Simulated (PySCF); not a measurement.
# `[SiH3][SiH2]Nc1ccccc1`: 4 charge schemes on one density

C6H11NSi2.
Cartesian coordinates in Å at the PBE0-D3(BJ)/def2-SVP level; atoms count from 1:
```
atom  x, y, z in Å
Si1    3.4098   -0.7789   -0.6344
Si2    2.5458    0.6259    1.0449
N3     1.0218    1.3614    0.5907
C4    -0.1708    0.7235    0.2882
C5    -1.2660    1.4507   -0.2096
C6    -2.4618    0.8118   -0.5166
C7    -2.6031   -0.5650   -0.3418
C8    -1.5226   -1.2916    0.1549
C9    -0.3226   -0.6618    0.4710
H10    3.6623    0.0173   -1.8753
H11    4.7064   -1.3669   -0.1705
H12    2.4733   -1.8961   -0.9628
H13    2.4307   -0.1430    2.3256
H14    3.4669    1.7828    1.2557
H15    1.0034    2.3667    0.4700
H16   -1.1685    2.5302   -0.3565
H17   -3.2969    1.4022   -0.9020
H18   -3.5430   -1.0633   -0.5872
H19   -1.6115   -2.3704    0.3055
H20    0.5039   -1.2541    0.8734
```

Density: PBE0/pcSseg-1 (PySCF); schemes: Mulliken, IAO, Hirshfeld and ESP-fitted. The structure is a single PBE0-D3(BJ)/def2-SVP conformer in the gas phase; no vibrational or solvent corrections.

Q: What partial charge does each atom carry?

A: In e; atoms taken as equivalent share a row and are averaged (×n: the atom named and its like, n in all):

```csv
atom,environment,Mulliken,IAO,Hirshfeld,ESP-fitted
Si1,SiH3 silicon,+0.186,+0.246,+0.203,+0.142
Si2,SiH2 silicon,+0.409,+0.587,+0.288,+0.384
N3,silicon-bound nitrogen,-0.676,-0.601,-0.211,-0.703
C4,aromatic carbon bearing nitrogen,+0.198,+0.122,+0.050,+0.479
C5/C9,aromatic CH carbon,-0.128,-0.201,-0.075,-0.349
C6/C8,aromatic CH carbon,-0.083,-0.137,-0.049,-0.079
C7,aromatic CH carbon,-0.093,-0.183,-0.070,-0.252
H10/H11/H12,Si–H hydrogen,-0.058,-0.091,-0.072,-0.057
H13/H14,Si–H hydrogen,-0.059,-0.112,-0.076,-0.084
H15,N–H hydrogen,+0.199,+0.271,+0.126,+0.366
H16/H20,aromatic hydrogen,+0.107,+0.140,+0.041,+0.170
H17/H19,aromatic hydrogen,+0.093,+0.151,+0.050,+0.142
H18,aromatic hydrogen,+0.091,+0.149,+0.046,+0.157
```

Mean size of the charges over all atoms: ESP-fitted 0.215 e, IAO 0.196 e, Mulliken 0.148 e, Hirshfeld 0.090 e. Each set sums to the total charge, 0, to within 0.001 e. The Hirshfeld scheme weights the molecular density at each point by an atom's share of the summed free-atom densities. The IAO scheme projects the occupied orbitals on a minimal set of polarised atomic orbitals and counts the electrons in each atom's part of it.

Some averages cover members that differ in this geometry: C5/C9, ESP-fitted -0.403 to -0.294; C6/C8, ESP-fitted -0.111 to -0.048; C5/C9, Mulliken -0.154 to -0.101; H16/H20, Mulliken +0.089 to +0.125 e.

Lowest charge. All schemes agree: Mulliken N3 (-0.676); IAO N3 (-0.601); Hirshfeld N3 (-0.211); ESP-fitted N3 (-0.703).

Highest charge. The schemes don't all agree: Mulliken Si2 (+0.409); IAO Si2 (+0.587); Hirshfeld Si2 (+0.288); ESP-fitted C4 (+0.479).

Q: Sum the charges by element, for elements with more than one atom.

A: 
```
element  atoms  Mulliken     IAO  Hirshfeld  ESP-fitted
     Si      2    +0.595  +0.833     +0.491      +0.525
      C      6    -0.316  -0.736     -0.267      -0.629
      H     11    +0.397  +0.504     -0.013      +0.807
```

Q: How many electrons does the IAO scheme count on C4?

A: Z − q = 6 − (+0.122) = 5.878.

Q: How closely do the schemes follow one another over all atoms?

A: Correlation coefficient and root-mean-square difference: Mulliken with IAO 0.96, 0.071 e; IAO with Hirshfeld 0.96, 0.138 e; Mulliken with ESP-fitted 0.92, 0.116 e; IAO with ESP-fitted 0.91, 0.116 e; Mulliken with Hirshfeld 0.89, 0.119 e; Hirshfeld with ESP-fitted 0.82, 0.194 e.

Timing: the PBE0/pcSseg-1 NMR shielding run behind this (20 atoms in its input) took 67 s on one thread (processor not recorded).
